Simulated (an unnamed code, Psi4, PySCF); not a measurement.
Molecule: C$_{2}$H$_{2}$Cl$_{2}$, net charge 0, singlet state. SMILES: Cl/C=C\Cl
Geometry from a B3LYP-D3(BJ)/def2-TZVP (unnamed code) optimisation:
```
C
C 1 1.3247
H 1 1.0801 2 120.58
H 2 1.0801 1 120.58 3 0.00
Cl 2 1.7206 4 114.38 1 180.00
Cl 1 1.7206 3 114.38 2 180.00
```

Property: enthalpy of formation at 298 K, in kcal/mol. Terms: 6-311+G** with 5d, 6d on Na to Ar in the unnamed code; LANL2DZ with its own core potentials from Na on; frozen cores in correlated levels; non-relativistic; no dispersion term unless named; UHF or UKS for open shells; spin-orbit terms left out; 6-31G* and kin with 6d, 5d where marked. CBS marks a two-point X^-3 extrapolation of the correlation energy; Hartree-Fock from the larger set. First-principles rows: single points at B3LYP-D3(BJ) geometries (unnamed code), with unscaled harmonic terms from B3LYP/6-31G* at its own minima, enthalpies of formation by atomisation with measured atoms.

Measured values: CRC Handbook, as tabulated in the package chemicals; they hold spin-orbit and core effects, anharmonicity. 

Value to compare with, the measured value: 1.1 kcal/mol.

```tsv
level	program	enthalpy of formation at 298 K (kcal/mol)	error
PBE/STO-3G	unnamed code	-86.7	-87.8
PBE/LANL2DZ	unnamed code	19.4	18.3
PBE/6-31G*	unnamed code	-18.2	-19.3
B3LYP/6-31G*	unnamed code	10.5	9.4
PBE0/6-31G*	unnamed code	-3.0	-4.1
wB97X-D/6-311+G**	Psi4	7.9	6.8
B3PW91/6-31G* (5d)	PySCF	1.7	0.6
r2SCAN-D4/def2-TZVPD	unnamed code + dftd4	-5.5	-6.6
M06-2X/def2-TZVPD	PySCF	-2.0	-3.1
CCSD(T)/CBS(cc-pV(T+d)Z,cc-pV(Q+d)Z)	unnamed code	0.3	-0.8
```

Among the 7 habitual levels, PBE/STO-3G lies farthest from the measured value (-87.8 kcal/mol); 4 of 7 lie above it, and their mean absolute error is 20.9 kcal/mol, the median 9.4. One case shows no general order.

The levels are drawn from those run, B3LYP/6-31G* more often than the rest, none by its result; runs whose electronic state is in doubt are left out.
